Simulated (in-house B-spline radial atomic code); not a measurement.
No3+: [Ar] (3d3/2)4 (3d5/2)5 4s2 4p6 4d10 4f14 5s2 5p6 5d10 5f14 6s2 6p6 (with a hole in an inner shell)

Computed with a B-spline radial code for spherical atoms: Dirac-Kohn-Sham B3LYP, spherical fractional occupations, Fermi nucleus of rms radius 5.89892 fm.

Effective charges: Z_r = [3n² - l(l+1)]/(2<r>) from the radius, Z_e = n√(-2ε) from the energy, and Slater's rules. Values are occupation-weighted means over j. An effective charge above Z reflects the relativistic contraction of the inner shells.

| shell | electrons | ε (eV) | <r> (bohr) | Z_r | Z_e | Slater |
| --- | --- | --- | --- | --- | --- | --- |
| 1s | 2 | -149810 | 0.01162 | 129.06 | 104.93 | 101.70 |
| 2s | 2 | -29315 | 0.04783 | 125.45 | 92.84 | 97.85 |
| 2p | 6 | -24090 | 0.04583 | 109.11 | 84.16 | 97.85 |
| 3s | 2 | -7727.7 | 0.125 | 108.00 | 71.50 | 90.75 |
| 3p | 6 | -6277.7 | 0.1303 | 95.91 | 64.44 | 90.75 |
| 3d | 9 | -4947.4 | 0.1208 | 86.93 | 57.21 | 81.20 |
| 4s | 2 | -2124.7 | 0.2684 | 89.41 | 49.99 | 75.10 |
| 4p | 6 | -1641 | 0.2906 | 79.15 | 43.93 | 75.10 |
| 4d | 10 | -1141.7 | 0.3025 | 69.43 | 36.64 | 63.85 |
| 4f | 14 | -688.78 | 0.2899 | 62.08 | 28.46 | 52.45 |
| 5s | 2 | -519.05 | 0.542 | 69.19 | 30.88 | 45.35 |
| 5p | 6 | -359 | 0.6099 | 59.84 | 25.68 | 45.35 |
| 5d | 10 | -187.13 | 0.7067 | 48.82 | 18.54 | 31.85 |
| 6s | 2 | -96.822 | 1.192 | 45.32 | 16.01 | 13.35 |
| 6p | 6 | -58.437 | 1.485 | 35.70 | 12.43 | 13.35 |
| 5f | 14 | -39.973 | 0.9781 | 32.21 | 8.57 | 20.45 |

The least bound orbital is 5f7/2 at -38.79 eV, while the most diffuse is 6p3/2 (<r> = 1.571 bohr against 0.9916 bohr): energy order and size order differ. The part-filled 3d shell lies below the filled 5f shell in orbital energy.

For the 1s electron the small component carries 16.3 % of the norm, the zero-frequency Breit interaction raises the level by 740.2 eV, self-energy by 541.6 eV, and vacuum polarisation lowers it by 159.4 eV.

Caution: exact exchange at fractional occupations of open shells leaves self-interaction of up to several eV.

Time and hardware: the calculation behind this took 1.6 s of wall time on one thread (processor not recorded).
